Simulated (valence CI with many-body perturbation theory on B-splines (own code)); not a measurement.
# Mc LXXXIII: what each term of the Hamiltonian does

Calculated by configuration interaction combined with many-body perturbation theory (CI+MBPT): five valence electrons over a frozen Dirac-Fock core [Ar] 3d10, a basis of 9 s, 9 p, 8 d, 6 f, 3 g, 1 h functions for each j, with the one-electron correlation potential Σ1, the two-electron term Σ2, the three-electron term Σ3, Breit, model QED; selected CI, second order for the rest (own B-spline code, finite nucleus).

The last digits are not significant, and no measured levels were compared; by estimate large intervals hold to a few tenths of a per cent, small ones and those within an open d or f shell to about a per cent. Among the levels kept, up to 620 cm⁻¹ of a level comes from second order outside the variational space, and about a tenth of that is noise between levels of different J, which matters for small intervals. The start configuration was taken from a lighter ion of the sequence.

Each rung adds one term. CI alone is the Dirac-Coulomb CI over the frozen core; QED comes last and gives the full result, which names the levels. Energies are above (4s^2 4p1/2^2 4p3/2) J=3/2 on the same rung, in Ry.

Levels are named by their leading jj configuration (3d3/2^4 stands for four electrons in 3d with j = 3/2), which in mixed levels can hold well under half, so a name can repeat and another be missing. Letters in brackets count levels of one name in rising energy.

```csv
Level,CI alone
(4s^2 4p1/2^2 4d3/2) J=3/2,23.11
(4s^2 4p1/2^2 4d5/2) J=5/2,38.62
(4s^2 4p1/2^2 4f5/2) J=5/2,62.97
(4s^2 4p1/2^2 4f7/2) J=7/2,68.04
(4s^2 4p1/2 4p3/2^2) J=3/2,81.92
(4s^2 4p1/2 4p3/2^2) J=5/2,82.60
(4s^2 4p1/2 4p3/2^2) J=1/2,83.53
(4s 4p1/2^2 4p3/2^2) J=5/2,98.14
(4s 4p1/2^2 4p3/2^2) J=1/2,100.23
(4s 4p1/2^2 4p3/2^2) J=3/2,100.38
(4s^2 4p1/2 4p3/2 4d3/2) J=5/2 [a],104.83
(4s^2 4p1/2 4p3/2 4d3/2) J=3/2 [a],104.98
(4s^2 4p1/2 4p3/2 4d3/2) J=1/2 [a],104.97
(4s^2 4p1/2 4p3/2 4d3/2) J=7/2,105.60
(4s^2 4p1/2 4p3/2 4d3/2) J=5/2 [b],107.72
(4s^2 4p1/2 4p3/2 4d3/2) J=3/2 [b],108.05
```

Question: What do these energies become with core correlation, Breit and QED?

Answer: (4s^2 4p1/2^2 4d3/2) J=3/2 22.87 (-0.236); (4s^2 4p1/2^2 4d5/2) J=5/2 38.18 (-0.445); (4s^2 4p1/2^2 4f5/2) J=5/2 62.37 (-0.603); (4s^2 4p1/2^2 4f7/2) J=7/2 67.33 (-0.706); (4s^2 4p1/2 4p3/2^2) J=3/2 81.17 (-0.746); (4s^2 4p1/2 4p3/2^2) J=5/2 81.82 (-0.778); (4s^2 4p1/2 4p3/2^2) J=1/2 82.78 (-0.756); (4s 4p1/2^2 4p3/2^2) J=5/2 97.39 (-0.751); (4s 4p1/2^2 4p3/2^2) J=1/2 99.47 (-0.766); (4s 4p1/2^2 4p3/2^2) J=3/2 99.57 (-0.812); (4s^2 4p1/2 4p3/2 4d3/2) J=5/2 [a] 103.83 (-1.006); (4s^2 4p1/2 4p3/2 4d3/2) J=3/2 [a] 103.98 (-1.000); (4s^2 4p1/2 4p3/2 4d3/2) J=1/2 [a] 104.00 (-0.977); (4s^2 4p1/2 4p3/2 4d3/2) J=7/2 104.56 (-1.038); (4s^2 4p1/2 4p3/2 4d3/2) J=5/2 [b] 106.61 (-1.102); (4s^2 4p1/2 4p3/2 4d3/2) J=3/2 [b] 106.94 (-1.116).

Question: How does the ionisation energy move along the ladder, and which term matters most?

Answer: CI alone 7085.1, + Σ1 7086.9, + Σ2 7087.9, + Σ3 7087.4, + Breit 7079.9, + QED 7077.9 eV. The largest step is Breit, -7.5 eV.

Time and hardware: the run behind this took 3.9 min of wall time on one thread of Arm Neoverse V1. The host was shared, so the time is rough.
